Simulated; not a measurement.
The same path of BClH5NO (9 atoms, charge 0, multiplicity 1) was run twice with different band settings. Lost on the way: B1–Cl2, N6–H9. Made: Cl2–H9.

Method: RKS PBE0-D4/def2-SVP.

Relaxed end points:

```xyz
9
Properties=species:S:1:pos:R:3
B 0.069 0.171 0.256
Cl 0.125 -0.777 1.889
O 1.251 0.112 -0.512
H 1.331 -0.733 -0.960
H -1.004 -0.027 -0.300
N 0.063 1.712 0.765
H 0.936 1.878 1.272
H 0.015 2.356 -0.027
H -0.717 1.885 1.400
```

```xyz
9
Properties=species:S:1:pos:R:3
B 0.236 0.576 -0.388
Cl -0.597 -0.126 3.000
O 1.421 -0.060 -0.577
H 1.334 -0.855 -1.110
H -0.797 0.198 -0.893
N 0.214 1.707 0.470
H 1.080 2.134 0.782
H -0.578 2.335 0.488
H -0.247 0.666 2.012
```

Common settings: movable images 9; climbing image yes; spring 5.0 eV/Å²; optimiser quadratic models (default); start path through a guess of the saddle point; force threshold 0.03 eV/Å; end points relaxed.

| run | iteration limit |
| --- | --- |
| 1 | 60 |
| 2 | 10 |

(1) What does each run give, and how far can it be trusted?

Results:

(1) Run 1: converged after 14 iterations, highest image 0.832 eV above the first end. A vibrational analysis at the climbing image gives one clearly imaginary mode, 683i cm⁻¹: a first-order saddle point.
Run 2: not converged after 10 iterations, highest image 0.824 eV above the first end. The band didn't meet its force threshold, so its energies are provisional: the largest band force was still 0.35 eV/Å, and over the last iterations the top moved between 0.82 and 0.91 eV.
The orbitals stay closed-shell, which can raise the energy where a bond breaks towards radicals; this wasn't checked here.

Timing: 5 of the runs behind this (1 unconverged or failed) lasted 17 s to 3 min of wall time each (median 48 s), on 2 threads of Arm Neoverse V2. For example: PBE0-D4/def2-SVP relaxation (2 runs, 9 atoms), 17 to 46 s each; PBE0-D4/def2-SVP vibrational analysis, 48 s; PBE0-D4/def2-SVP path search (9 atoms), 3 min. Each time covers all that its run computed. The hosts were shared, so the times are rough. The program was a development build.
